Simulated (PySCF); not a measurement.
Po²⁺: ionisation energy

Po²⁺ [Xe] 4f14 5d10 6s2 6p2 (3P) → Po³⁺ [Xe] 4f14 5d10 6s2 6p1 (2P), as a difference of total energies. Calculation: PySCF 2.14, in aug-cc-pVTZ-PP with one added diffuse shell each of d, f type with ECP60MDF (6s5p5d3f, 67 functions); a scalar-relativistic core potential. Correlated levels: valence: 5s2 5p6 5d10 frozen. The calculations carry no spin-orbit coupling.

```tsv
method	ionisation energy (eV)
UHF	25.601
MP2 (valence)	25.877
SCS-MP2 (valence)	25.822
CCSD (valence)	25.915
CCSD(T) (valence)	25.928
```

How much does correlation contribute at CCSD(T) (valence)?

25.928 − (25.601) = 0.327 eV, measured against UHF.

Spin-orbit coupling is strong in these open shells (close to jj coupling). The scalar numbers leave it out and a first-order estimate fails, so it can dominate the gap to the real levels.

Errors of the correlated levels include the incompleteness of this basis and the frozen core.

For comparison: 27.3 ± 0.7 eV (semi-empirical (NIST evaluation); NIST Atomic Spectra Database, ionization energies).
